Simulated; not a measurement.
Reaction (redistribution): `N[SiH2]CBS` + `P[SiH2]Cl` → `PBS` + `N[SiH2]C[SiH2]Cl`

Computed with an electronic-structure code on PBE0-D4/def2-TZVP structures; ΔE is electronic, products minus reactants. CCSD(T)/CBS is the MP2 limit (def2-TZVPP, def2-QZVPP) plus CCSD(T) − MP2 in def2-TZVPP, frozen cores. Functionals use def2-TZVPP. One conformer a species, not always the lowest.

| level | ΔE (kJ/mol) |
| --- | --- |
| ωB97X-V | 10.5 |
| ωB97M-V | 11.9 |
| HF/def2-QZVPP | 5.8 |
| SCS-MP2/def2-QZVPP | 8.4 |

What does CCSD(T)/CBS give? (Estimate.)

The calculation gave: +10.1 kJ/mol. The listed levels differ from it by 0.4, 1.8, -4.3, -1.7 kJ/mol.

Largest T1 diagnostic among the species: 0.016.

In def2-TZVPP, CCSD(T) changes the Hartree–Fock value by +3.4 kJ/mol (the triples alone add +0.4 kJ/mol) and MP2 changes it by +3.3 kJ/mol.

CCSD(T)/CBS has its own doubt, a few kJ/mol and more with outer-core shells, so smaller differences from it don't rank the levels.

Wall times of runs on species here: PBE0-D4/def2-TZVP vibrational analysis (2 runs), 77 s to 2 min each. They ran on 2 threads of Arm Neoverse V1 or Intel Xeon at 2.5 GHz. Shared hosts; development build.
